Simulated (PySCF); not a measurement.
# C₆ coefficients of unlike pairs at UHF

Calculated with PySCF 2.14 from the dipole response of each species, C₆(A,B) = (3/π) ∫ α_A(iu) α_B(iu) du, in atomic units, from isotropic polarisabilities. For ions this is the dispersion term alone; charge-induced terms of lower order in 1/R come first.

| species | configuration | basis | relativity | α (bohr³) | C₆ (like pair) |
| --- | --- | --- | --- | --- | --- |
| At²⁺ | [Xe] 4f14 5d10 6s2 6p3 (4S) | aug-cc-pwCVTZ-PP with ECP60MDF (8s7p6d4f1g) | core potential | 15.86 | 131.9 |
| As⁻ | [Ar] 3d10 4s2 4p4 (3P) | aug-cc-pVQZ-PP with one added diffuse shell each of s, p, d, f, g type with ECP10MDF (8s7p6d4f3g) | core potential | 153.6 | 1779 |
| Al³⁺ | [Ne] (1S) | x2c-QZVPPall with one added diffuse shell each of s, p, d, f type (10s7p5d3f1g) | spin-free X2C | 0.2563 | 0.2296 |
| Rn³⁺ | [Xe] 4f14 5d10 6s2 6p3 (4S) | aug-cc-pVQZ-PP with one added diffuse shell each of s, p, d, f, g type with ECP60MDF (8s8p6d4f3g) | core potential | 11.14 | 79.03 |

Problem. Estimate C₆ for Al³⁺ with At²⁺.

Solution. The integral gives 4.080. The combination rule 2 C_A C_B / (C_A α_B/α_A + C_B α_A/α_B) gives 3.706 and the geometric mean 5.503.

No spin-orbit coupling is included, so At²⁺, Rn³⁺, close to jj coupling, stand for model states.

The other pairs:

| pair | C₆ |
| --- | --- |
| Rn³⁺, Al³⁺ | 3.307 |
| Rn³⁺, As⁻ | 281.4 |
| Al³⁺, As⁻ | 8.099 |
| Rn³⁺, At²⁺ | 101.7 |
| As⁻, At²⁺ | 382.8 |
